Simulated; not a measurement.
`C[CH]([SiH3])[AlH][NH2]` and `CC([SiH3])BF` differ in one atom or group.

PBE0-D4/def2-TZVP geometries, multiplicity 1. Each molecule was computed in one conformer, which needn't be the lowest.

| property | `C[CH]([SiH3])[AlH][NH2]` |
| --- | --- |
| LUMO energy (ωB97M-V/def2-TZVPP) / eV | 1.11 |
| HOMO energy (ωB97M-V/def2-TZVPP) / eV | -9.65 |
| HOMO energy (B3LYP/def2-TZVPP) / eV | -7.25 |
| LUMO energy (PBE/def2-TZVPP) / eV | -1.23 |
| HOMO–LUMO gap (PBE0/def2-TZVPP) / eV | 7.00 |
| size of the dipole moment (B3LYP/def2-TZVPP) / D | 1.74 |

(1) Give the same properties after the change, and the shifts. (An estimate is asked.)

Answers

(1) The program gave:
```json
{"property": "LUMO energy (ωB97M-V/def2-TZVPP) / eV", "`CC([SiH3])BF`": "1.11", "shift": "0.00"}
{"property": "HOMO energy (ωB97M-V/def2-TZVPP) / eV", "`CC([SiH3])BF`": "-10.64", "shift": "-0.99"}
{"property": "HOMO energy (B3LYP/def2-TZVPP) / eV", "`CC([SiH3])BF`": "-8.20", "shift": "-0.95"}
{"property": "LUMO energy (PBE/def2-TZVPP) / eV", "`CC([SiH3])BF`": "-1.75", "shift": "-0.52"}
{"property": "HOMO–LUMO gap (PBE0/def2-TZVPP) / eV", "`CC([SiH3])BF`": "7.61", "shift": "0.61"}
{"property": "size of the dipole moment (B3LYP/def2-TZVPP) / D", "`CC([SiH3])BF`": "1.45", "shift": "-0.29"}
```

With PBE0 the HOMO falls by 0.94 eV and the LUMO falls by 0.32 eV, so the gap widens by about 0.62 eV. PBE moves the HOMO by -0.89 eV and ωB97M-V by -0.99 eV. Dipoles are sizes alone; their direction can turn.

B3LYP here is the variant with VWN-RPA as its local correlation; programs differ in this.

Positive LUMOs are unbound, so they and the gaps depend on the basis.

Wall times of runs on species here (13 to 15 atoms): PBE0-D4/def2-TZVPP single point (2 runs), 3.2 to 4.1 s each; B97M-V/def2-TZVPP single point, 6 s; wB97M-V/def2-TZVPP single point (2 runs), 8.5 to 15 s each; PBE0-D4/def2-TZVP relaxation (2 runs), 30 to 49 s each; PBE0-D4/def2-TZVP vibrational analysis, 2.5 min. They ran on 4 threads of Arm Neoverse V2 or Intel Xeon 6975P-C. The hosts were shared, so the times are rough. The program was a development build.
